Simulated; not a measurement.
Molecule: MgBr, net charge 0, doublet state. SMILES: [Mg][Br]
Geometry from a B3LYP-D3(BJ)/def2-TZVP optimisation:
```
Mg
Br 1 2.3824
```
Charge 0, spin multiplicity 2.

Quantity: vertical ionisation energy (to the singlet state of charge +1; each state is the SCF solution reached for its spin), in eV. Valence correlation only, unless marked. Open shells are spin-unrestricted. No spin-orbit coupling. The frozen core is the preceding noble-gas configuration, with the filled d and f shells of earlier blocks. Non-relativistic. 

| level | program | vertical ionisation energy (eV) |
|---|---|---|
| SVWN5/def2-TZVPD | unnamed code | 7.83 |
| r2SCAN/def2-TZVPD | unnamed code | 7.80 |
| B3LYP/def2-TZVPD | unnamed code | 7.87 |
| PBE0/def2-TZVPD | unnamed code | 7.82 |
| BHLYP/def2-TZVPD | unnamed code | 7.82 |
| CAM-B3LYP/def2-TZVPD | unnamed code | ___ |
| CCSD/def2-QZVPPD | unnamed code | ___ |

Complete the blanks.


- CAM-B3LYP/def2-TZVPD, vertical ionisation energy (eV): 7.93
- CCSD/def2-QZVPPD, vertical ionisation energy (eV): 7.62
